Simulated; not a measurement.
The numbers below are computed, except where a source is named.
Th2+, configuration [Rn] 5f1 6d1.

Code: a radial shooting solver on a logarithmic mesh with Libxc functionals. Model: non-relativistic Kohn-Sham, Wu-Cohen GGA, spin-unpolarised, spherical densities, point nucleus; relativity is left out, which matters for an element this heavy.

Energy parts (hartree):
total: -24362.1203
kinetic: 24357.1082
electron-nucleus: -57762.7710
Hartree: 9462.0650
exchange-correlation: -418.5225

Orbitals (lengths in bohr, moments of r in powers of bohr; <r^-3> diverges for s and p1/2):
| orbital | occ. | eigenvalue (hartree) | <1/r> | <r^2> | <r^-3> |
|---|---|---|---|---|---|
| 1s | 2 | -3526.623 | 89.43 | 0.0003773 | - |
| 2s | 2 | -608.8391 | 21.18 | 0.005805 | - |
| 2p | 6 | -588.6059 | 21.23 | 0.004264 | 26260 |
| 3s | 2 | -152.3570 | 8.321 | 0.03512 | - |
| 3p | 6 | -142.5046 | 8.285 | 0.03207 | 5911 |
| 3d | 10 | -124.0759 | 8.233 | 0.02433 | 1072 |
| 4s | 2 | -38.08293 | 3.746 | 0.1595 | - |
| 4p | 6 | -33.57907 | 3.669 | 0.1606 | 1504 |
| 4d | 10 | -25.19064 | 3.514 | 0.1607 | 249.1 |
| 4f | 14 | -13.61542 | 3.265 | 0.1549 | 62.78 |
| 5s | 2 | -8.53348 | 1.717 | 0.6897 | - |
| 5p | 6 | -6.82888 | 1.626 | 0.7585 | 346.1 |
| 5d | 10 | -3.87719 | 1.421 | 0.9710 | 46.78 |
| 6s | 2 | -1.67052 | 0.7349 | 3.423 | - |
| 6p | 6 | -1.19856 | 0.6509 | 4.320 | 56.35 |
| 5f | 1 | -0.68915 | 0.9205 | 2.494 | 5.268 |
| 6d | 1 | -0.53581 | 0.4623 | 8.516 | 4.601 |
| 7s | 0 | -0.45209 | 0.3079 | 18.48 | - |
| 7p | 0 | -0.34372 | 0.2614 | 25.33 | 8.873 |

The highest occupied level is 6d at -14.580 eV. The density falls to 0.001 e/bohr^3 at r = 4.10 bohr. Virial ratio -V/T = 2.00021. The electron density at the nucleus is 5.257e+05 e/bohr^3. For comparison, the ionisation energy in NIST's Atomic Spectra Database is 18.32 eV (semi-empirical). In exact Kohn-Sham theory the highest level is minus the ionisation energy, but local and semilocal functionals leave it too shallow, through self-interaction and a potential that decays too fast; potentials with the right tail come closer.

Beside tabulated values, note that spin-unpolarised runs miss the spin-polarisation part of the exchange energy of open shells.

Time and hardware: the calculation behind this took 0.15 s of wall time on one thread (processor not recorded).
